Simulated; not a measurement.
Ideal-gas functions of CH2BrClOSi (`ClC1(Br)O[SiH2]1`) at 600 K and 1 bar, from a frequency run at PBE0-D4/def2-TZVP.

Molar mass 173.47 g/mol, point group C1 (symmetry number 1), electronic degeneracy 1, moments of inertia 197.001, 324.313, 473.315 u Å². Harmonic wavenumbers (cm⁻¹, unscaled): 150, 211, 296, 326, 417, 486, 634, 653, 757, 785, 940, 943, 1108, 2274, 2302.

Use S(trans) = R[1.5 ln M + 2.5 ln T − 1.1517]; rotational temperatures θ = 24.2544 K / I; S(rot) = R[ln(√π/σ · √(T³/θAθBθC)) + 1.5]; for each mode x = 1.438777 ν̃/T, S = R[x/(eˣ − 1) − ln(1 − e⁻ˣ)] and H = RT x/(eˣ − 1); 1 cm⁻¹ = 0.0119627 kJ/mol; R = 8.31446 J/(mol·K).

Q: By hand: the entropy, in J/(mol·K).

A: Translation 187.7. Rotation: θ = 0.1231, 0.0748, 0.0512 K, giving 128.9. Vibration, mode by mode: 16.86, 14.07, 11.34, 10.57, 8.65, 7.50, 5.59, 5.39, 4.41, 4.18, 3.12, 3.10, 2.27, 0.23, 0.22, in all 97.5. Electronic 0.0. Sum 414.1 J/(mol·K).

Q: By hand: H − E and G − E in kJ/mol, counted from the electronic energy.

A: Zero-point energy ½ × 12282 × 0.0119627 = 73.5; thermal vibration 31.7; translation, rotation and pV give 4 RT = 20.0. H − E = 125.2 kJ/mol, and G − E = 125.2 − 600 × 414.1/1000 = -123.3 kJ/mol.

Vibration gives 24 % of the entropy. The sum counts one conformer and one mirror image; others add a mixing term.

Wall times of runs on this molecule (7 atoms): PBE0-D4/def2-TZVP relaxation, 42 s; PBE0-D4/def2-TZVP vibrational analysis, 2.2 min. They ran on 4 threads of Intel Xeon Platinum 8175M. The hosts were shared with other jobs. The program was a development build.
